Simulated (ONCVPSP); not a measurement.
**Scattering properties, ONCV potential for uranium (U)**

ONCVPSP 4.0.1 input, shortened (lines: element, Z, core and valence counts, functional; n l f; lmax; l rc ep ncon nbas qcut; lloc lpopt rc5 dvloc0; l nproj debl; icmod fcfact rcfact), PBEsol, scalar-relativistic:

```
  U 92.00   12    7  -116133      upf
    1    0    2.00
    2    0    2.00
    2    1    6.00
    3    0    2.00
    3    1    6.00
    3    2   10.00
    4    0    2.00
    4    1    6.00
    4    2   10.00
    4    3   14.00
    5    0    2.00
    5    1    6.00
    5    2   10.00
    5    3    3.00
    6    0    2.00
    6    1    6.00
    6    2    1.00
    7    0    1.50
    7    1    0.50
    3
    0    2.75    0.00    4    9    5.40
    1    2.85    0.00    3    6    5.80
    2    1.65    0.00    4    8    7.90
    3    1.90    0.00    4    9    8.10
    4    1    1.30    6.00
    0    2    3.60
    1    3    2.00
    2    2    2.30
    3    3    1.50
    0    0.00    0.00
```

The phase is arctan(r·R′/R) of the radial function R(r), unwrapped; energies in Ha, scanned from -5 to 5 Ha. A pole is an energy at which the radial function vanishes at the test radius. The pseudo phase is shifted by a multiple of π to meet the all-electron one at the reference energy, and phase errors are pseudo minus all-electron; the curves can meet again beyond the range given. Levels narrower than the energy grid can be missing from the lists of poles.

Task: For each channel, where are the poles, and over which energies does the pseudopotential scatter like the atom?

Result:

```json
{"channel": "s", "radius (bohr)": "2.79", "reference energy (Ha)": "-0.17", "poles, all-electron": "-1.73, 1.74", "poles, pseudo": "-1.73, 1.44, 1.92", "unbroken range about the reference energy with phases within 0.05 rad": "below 1.4", "phase error 1 Ha above the reference energy (rad)": "-0.004"}
{"channel": "p", "radius (bohr)": "2.89", "reference energy (Ha)": "-0.05", "poles, all-electron": "-0.72, 2.46", "poles, pseudo": "-0.72, 2.46", "unbroken range about the reference energy with phases within 0.05 rad": "below 4.2", "phase error 1 Ha above the reference energy (rad)": "-0.000"}
{"channel": "d", "radius (bohr)": "1.68", "reference energy (Ha)": "-0.11", "poles, all-electron": "-3.47", "poles, pseudo": "-3.47", "unbroken range about the reference energy with phases within 0.05 rad": "the whole range", "phase error 1 Ha above the reference energy (rad)": "+0.001"}
{"channel": "f", "radius (bohr)": "1.93", "reference energy (Ha)": "-0.15", "poles, all-electron": "0.37", "poles, pseudo": "0.37", "unbroken range about the reference energy with phases within 0.05 rad": "the whole range", "phase error 1 Ha above the reference energy (rad)": "+0.000"}
```

Note: no bound ghost flagged; GHOST(+) flagged for s at 43.4 eV, p at 175.6 eV.

Phases in the s channel:

| E (Ha) | all-electron | pseudo |
| --- | --- | --- |
| -4.96 | 1.431 | 1.431 |
| -4.72 | 1.426 | 1.426 |
| -4.48 | 1.421 | 1.421 |
| -4.24 | 1.414 | 1.414 |
| -4.00 | 1.408 | 1.408 |
| -3.76 | 1.400 | 1.400 |
| -3.52 | 1.391 | 1.391 |
| -3.28 | 1.380 | 1.379 |
| -3.04 | 1.366 | 1.366 |
| -2.80 | 1.349 | 1.349 |
| -2.56 | 1.324 | 1.324 |
| -2.32 | 1.283 | 1.283 |
| -2.08 | 1.178 | 1.178 |
| -1.84 | -0.879 | -0.879 |
| -1.60 | -1.706 | -1.706 |
| -1.36 | -1.805 | -1.805 |
| -1.12 | -1.877 | -1.877 |
| -0.88 | -1.965 | -1.965 |
| -0.64 | -2.102 | -2.103 |
| -0.40 | -2.370 | -2.371 |
| -0.16 | -2.974 | -2.974 |
| 0.08 | -3.791 | -3.792 |
| 0.32 | -4.225 | -4.226 |
| 0.56 | -4.421 | -4.424 |
| 0.80 | -4.528 | -4.532 |
| 1.04 | -4.596 | -4.603 |
| 1.28 | -4.645 | -4.660 |
| 1.52 | -4.683 | -4.843 |
| 1.76 | -4.715 | -7.823 |
| 2.00 | -4.746 | -7.866 |
| 2.24 | -4.776 | -7.899 |
| 2.48 | -4.810 | -7.932 |
| 2.72 | -4.851 | -7.969 |
| 2.96 | -4.907 | -8.016 |
| 3.20 | -4.996 | -8.087 |
| 3.44 | -5.172 | -8.214 |
| 3.68 | -5.660 | -8.528 |
| 3.92 | -6.784 | -9.514 |
| 4.16 | -7.357 | -10.392 |
| 4.40 | -7.553 | -10.663 |
| 4.64 | -7.646 | -10.778 |
| 4.88 | -7.702 | -10.841 |

The phases are scanned on a grid, which can step over a narrow ghost, so a range of agreement may be shorter than given.

The ONCVPSP run behind this needed 10 s on one thread (processor not recorded).
